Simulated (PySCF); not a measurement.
cyclopentanone (C$_{5}$H$_{8}$O), singlet, at a GFN2-xTB geometry.

Input for PySCF:
```python
from pyscf import gto, scf, dft

mol = gto.Mole()
mol.atom = '''
    O     0.875373    1.898766   -0.357255
    C     0.379596    0.823378   -0.154920
    C     1.128227   -0.480617    0.028837
    C     0.060338   -1.567912   -0.047546
    C    -1.191630   -0.885966    0.509247
    C    -1.103036    0.535259   -0.039118
    H     1.925788   -0.585050   -0.705359
    H     1.591314   -0.452852    1.018349
    H     0.330283   -2.460898    0.513763
    H    -0.104973   -1.854084   -1.087624
    H    -1.149480   -0.866940    1.599588
    H    -2.107439   -1.393920    0.211527
    H    -1.525427    0.595767   -1.045239
    H    -1.604022    1.282992    0.574040
'''
mol.basis = '3-21g'
mol.charge = 0
mol.spin = 0
mol.verbose = 4
mol.build()

mf = dft.RKS(mol)
mf.xc = 'b3lyp'
mf.kernel()
```

**Question.** Predict the nuclear repulsion energy from B3LYP/3-21G in PySCF.

**Answer.** 236.8526 Eh

**Question.** What dipole moment does B3LYP/3-21G give?

**Answer.** 2.63 D

**Question.** What is the computed Mulliken (on the basis functions themselves) charges in atom order (B3LYP/3-21G)?

**Answer.** O1 -0.45, C2 0.46, C3 -0.47, C4 -0.39, C5 -0.39, C6 -0.47, H7 0.22, H8 0.23, H9 0.20, H10 0.20, H11 0.20, H12 0.20, H13 0.23, H14 0.22

**Question.** Predict the number of basis functions from B3LYP/3-21G.

**Answer.** 70
